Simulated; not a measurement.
A set of 12 reactions (group exchange), with CCSD(T)/CBS values in kJ/mol:

```csv
reaction,ΔE
`[GeH3][Al]1[CH2][SiH2]1` + `[SiH3]Cl` → `Cl[SiH2][GeH3]` + `[CH2]1[AlH][SiH2]1`,25.8
`[NH2][SnH2][Cl]` + `CCCC(C(C)=O)C(C)=O` → `[CH3][SnH]([NH2])[Cl]` + `CCC(C(C)=O)C(C)=O`,-35.0
`CC([SiH3])=S` + BH₃ → `BC(C)=S` + SiH₄,-51.8
`F/C([SeH])=C\[TeH]` + CH₄ → `C/C=C(\F)[SeH]` + H₂Te,9.8
`[SiH3][SiH2][SiH2][GeH3]` + `C=O` → `O=C[SiH2][SiH2][SiH3]` + GeH₄,40.7
`C#C[SiH2]N` + `[GaH3]` → `C#C[SiH2][GaH2]` + NH₃,30.4
`C[SeH]` + `[SeH][SiH]([SeH])[SeH]` → `[SeH][Si]([SeH])([SeH])[SeH]` + CH₄,-122.6
`BC(O)(F)Cl` + `FBr` → `BBr` + `OC(F)(F)Cl`,-312.8
`BCB(C)Cl` + `CCC(C)Cl` → `BCBCl` + `CC(C)C(C)Cl`,50.7
`N=C=C([SiH3])[SeH]` + `C[O][GeH]([F])[Cl]` → `C[O][Ge]([F])([Cl])[SeH]` + `N=C=C[SiH3]`,-106.3
`C#C[SiH2]N` + `CCF` → `CC(F)[SiH2]N` + `C#C`,63.6
`CCCCN` + `[F][GeH]` → `C[CH2][Ge][F]` + `CCN`,-43.0
```

Gas-phase electronic energies from the program, PBE0-D4/def2-TZVP geometries. CCSD(T)/CBS adds triple-zeta CCSD(T) − MP2 to the extrapolated MP2 energy (def2 sets, frozen cores). This one scheme is used for every species. Double bonds are as drawn, so ΔE can hold a change between cis and trans. DFT in def2-TZVPP. B3LYP here is the variant with VWN-RPA as its local correlation; programs differ in this. Elements past krypton have def2 core potentials. For Br, Ga, Ge, Se, Sn, Te outer-core shells are correlated without core-valence functions, which leaves a few kJ/mol of doubt a bond. Scalar relativity is left out up to krypton. One conformer a species, not always the lowest. Close contacts that the SMILES don't draw, and that count in the energies: S···B 2.13 Å in `BC(C)=S`; O···B 1.81 Å in `BC(O)(F)Cl`.

Problem. Give the mean, mean absolute and largest difference (level minus CCSD(T)/CBS, kJ/mol) for: PBE-D4, B3LYP-D4, B2PLYP, PBE, r2SCAN, PBE0, MP2/def2-TZVPP, SCS-MP2/def2-TZVPP, CCSD(T)/def2-TZVPP, HF/def2-QZVPP, MP2/def2-QZVPP, SCS-MP2/def2-QZVPP, MP2/CBS(def2), CCSD/CBS(def2). (An estimate is asked.)

Solution. Computed: 
```json
{"level": "PBE-D4", "mean": "-0.8", "mean absolute": "7.9", "largest": "-29.5"}
{"level": "B3LYP-D4", "mean": "1.1", "mean absolute": "3.7", "largest": "15.2"}
{"level": "B2PLYP", "mean": "1.4", "mean absolute": "3.8", "largest": "7.4"}
{"level": "PBE", "mean": "-0.5", "mean absolute": "8.5", "largest": "-32.3"}
{"level": "r2SCAN", "mean": "-1.8", "mean absolute": "4.6", "largest": "-24.4"}
{"level": "PBE0", "mean": "-1.2", "mean absolute": "5.6", "largest": "-22.9"}
{"level": "MP2/def2-TZVPP", "mean": "0.4", "mean absolute": "4.2", "largest": "-12.6"}
{"level": "SCS-MP2/def2-TZVPP", "mean": "3.0", "mean absolute": "4.3", "largest": "9.9"}
{"level": "CCSD(T)/def2-TZVPP", "mean": "1.2", "mean absolute": "3.1", "largest": "6.6"}
{"level": "HF/def2-QZVPP", "mean": "2.4", "mean absolute": "15.4", "largest": "-48.9"}
{"level": "MP2/def2-QZVPP", "mean": "0.0", "mean absolute": "4.0", "largest": "-8.9"}
{"level": "SCS-MP2/def2-QZVPP", "mean": "2.6", "mean absolute": "3.4", "largest": "10.1"}
{"level": "MP2/CBS(def2)", "mean": "-0.8", "mean absolute": "4.4", "largest": "-11.7"}
{"level": "CCSD/CBS(def2)", "mean": "0.1", "mean absolute": "2.4", "largest": "-7.4"}
```

The largest T1 diagnostic in the set is 0.019, for `BC(C)=S` (customary mark 0.02).

CCSD(T)/CBS is a level of theory with its own doubt, and the functionals carry their triple-zeta basis error, so these figures describe this set and don't rank the functionals.

Wall-clock times of runs on species here (2 to 24 atoms): PBE-D4/def2-TZVPP single point (46 runs), 0.3 to 15 s each on 2 to 8 threads, plus one NVIDIA H100 GPU for 5 of the runs; PBE0-D4/def2-TZVPP single point (46 runs), 0.25 to 16 s each on 2 to 8 threads, plus one NVIDIA H100 GPU for 5 of the runs; CCSD(T)/def2-QZVPP single point (14 runs), 3 to 42 s each on 2 threads, plus one NVIDIA H100 GPU for 2 of the runs; MP2/def2-QZVPP single point (32 runs), 6.5 to 56 s each on 2 to 8 threads, plus one NVIDIA H100 GPU for 6 of the runs; CCSD(T)/def2-TZVPP single point (46 runs), 0.55 s to 5.5 min each on 2 to 8 threads, plus one NVIDIA H100 GPU for 7 of the runs; PBE0-D4/def2-TZVP vibrational analysis (34 runs), 1.5 s to 3.8 min each on 2 to 8 threads, plus one NVIDIA H100 GPU for one of the runs. They ran on various AMD EPYC, Arm Neoverse and Intel Xeon processors (where recorded). Some hosts and some GPUs were shared with other jobs. The program was a development build.
